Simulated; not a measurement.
Results of a calculation; reference values are marked as such.
All-electron atom: the californium ion Cf37+ in [Kr] 4d10 4f14 5s1.

Level of theory: scalar-relativistic Kohn-Sham, PBEsol, spin-polarised, spherical densities, finite nucleus; open shells are filled with parallel spins first (spin-orbit coupling, left out, can overturn this in heavy ions); Fermi nuclear charge, rms radius 5.84 fm (estimated from 0.836 A^(1/3) + 0.57 fm) (a radial shooting solver on a logarithmic mesh with Libxc functionals).

Energy parts (eV):
part                       energy
total                  -876905.61
kinetic                1063159.38
electron-nucleus      -2170265.63
Hartree                 243084.21
exchange-correlation    -12883.56

Orbitals (lengths in bohr, moments of r in powers of bohr; r(90%) holds 90 % of the orbital's charge):
| orbital | occ. | eigenvalue (eV) | r(90%) | <1/r> | <r> |
|---|---|---|---|---|---|
| 1s up | 1 | -136699.4 | 0.0231 | 138.0 | 0.01240 |
| 1s down | 1 | -136698.8 | 0.0231 | 138.0 | 0.01240 |
| 2s up | 1 | -27196.67 | 0.0815 | 32.59 | 0.05198 |
| 2s down | 1 | -27196.32 | 0.0815 | 32.59 | 0.05198 |
| 2p up | 3 | -22302.79 | 0.0808 | 26.22 | 0.04933 |
| 2p down | 3 | -22302.47 | 0.0808 | 26.22 | 0.04933 |
| 3s up | 1 | -7889.303 | 0.197 | 11.96 | 0.1341 |
| 3s down | 1 | -7888.972 | 0.197 | 11.96 | 0.1341 |
| 3p up | 3 | -6548.309 | 0.209 | 10.19 | 0.1397 |
| 3p down | 3 | -6547.979 | 0.209 | 10.19 | 0.1397 |
| 3d up | 5 | -5498.632 | 0.197 | 9.382 | 0.1274 |
| 3d down | 5 | -5498.307 | 0.197 | 9.382 | 0.1274 |
| 4s up | 1 | -2922.904 | 0.408 | 5.294 | 0.2860 |
| 4s down | 1 | -2922.305 | 0.408 | 5.295 | 0.2860 |
| 4p up | 3 | -2479.253 | 0.445 | 4.598 | 0.3092 |
| 4p down | 3 | -2478.504 | 0.444 | 4.600 | 0.3090 |
| 4d up | 5 | -2075.115 | 0.465 | 4.178 | 0.3168 |
| 4d down | 5 | -2074.223 | 0.465 | 4.181 | 0.3165 |
| 4f up | 7 | -1666.621 | 0.459 | 3.869 | 0.3023 |
| 4f down | 7 | -1665.746 | 0.459 | 3.872 | 0.3020 |
| 5s up | 1 | -1453.218 | 0.749 | 2.695 | 0.5383 |
| 5s down | 0 | -1449.422 | 0.749 | 2.697 | 0.5382 |

The highest occupied level is 5s up at -1453.2 eV. The electron density at the nucleus is 1.147e+07 e/bohr^3 (large components only). The spin density at the nucleus is 17234 e/bohr^3 (1s 49, 2s 14, 3s 6, 4s -12, 5s 17178). Spin moment in Bohr magnetons: 1. For comparison, the ionisation energy in NIST's Atomic Spectra Database is 1470 eV (theoretical). In exact Kohn-Sham theory the highest level is minus the ionisation energy, but local and semilocal functionals leave it too shallow, through self-interaction and a potential that decays too fast; potentials with the right tail come closer.

Time and hardware: the calculation behind this took 0.21 s of wall time on one thread (processor not recorded).
